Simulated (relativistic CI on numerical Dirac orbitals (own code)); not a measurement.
## Hyperfine structure of Ac¹⁶⁺, mass number 227

Calculated at this level of theory: Dirac-Coulomb-Breit CI, separate exchange-only KLI orbitals for each configuration, a model potential for QED, unscaled Slater integrals (own radial code, finite nucleus).

CI space (outside the closed core [Kr] 4d10 4f14): 5s2 5p6 5d5, 5s2 5p6 5d4 5f, 5s2 5p5 5d6, 5s2 5p6 5d4 6s, 5s2 5p6 5d4 6p, 5s 5p6 5d6, 5s2 5p6 5d3 5f 6s, 5s2 5p6 5d3 6s 6p, 5s2 5p6 5d4 7s, 5s2 5p6 5d3 6s2, 5s2 5p6 5d2 5f 6s2, 5s2 5p6 5d2 6s2 6p, 5s2 5p6 5d2 6s2 7s, 5p6 5d7, 5p5 5d8. Double excitations out of closed p, d and f shells are left out; levels of such configurations are missing from the list, as are those of other unlisted configurations, and high levels can miss mixing partners.

Nuclear spin I = 3/2, μ = 1.1 μN, Q = 1.74 b (tables of Stone and Pyykkö). The electronic factors are computed for point nuclear moments, without core polarisation or the Bohr-Weisskopf and QED corrections.

| Level | E (cm⁻¹) | A (MHz) | B (MHz) |
| --- | --- | --- | --- |
| 5s2 5p6 5d5 4P_1/2 | 78249.9 | -1455 |  |
| 5s2 5p6 5d5 2D_3/2 | 105975.8 | 6334 | -10800 |
| 5s2 5p6 5d5 4D_7/2 | 112975.7 | 2477 | -1600 |
| 5s2 5p6 5d5 2I_11/2 | 116312.4 | 3637 | 308 |
| 5s2 5p6 5d5 4G_9/2 | 119518.0 | 3134 | -1990 |

Levels with J = 0, under 50 % of one LS term, or S terms without an open s electron are left out. Small factors come from cancelling terms and can be off by tens of per cent or more.

At this charge energies of transitions that change n are usually good to better than 1 %, and those within a shell (Δn = 0) to a few per cent. Terms inside the open d or f shell come out 10 to 20 % too wide with unscaled integrals.

Task: Give the hyperfine levels of 5s2 5p6 5d5 2D_3/2 relative to its centre of gravity.

Result: With K = F(F + 1) − I(I + 1) − J(J + 1), E = AK/2 + B[¾K(K + 1) − I(I + 1)J(J + 1)]/[2I(2I − 1)J(2J − 1)]: F = 0: -37280, F = 1: -20120, F = 2: 3370, F = 3: 11540 MHz.

LS names give the leading component of a level, which can be under half, so a name can repeat, a term be missing and a line seem to break the LS rules.

The calculation behind this took 2.7 s (wall time) on one thread of Arm Neoverse N1. The host was shared with other jobs, which can slow a run.
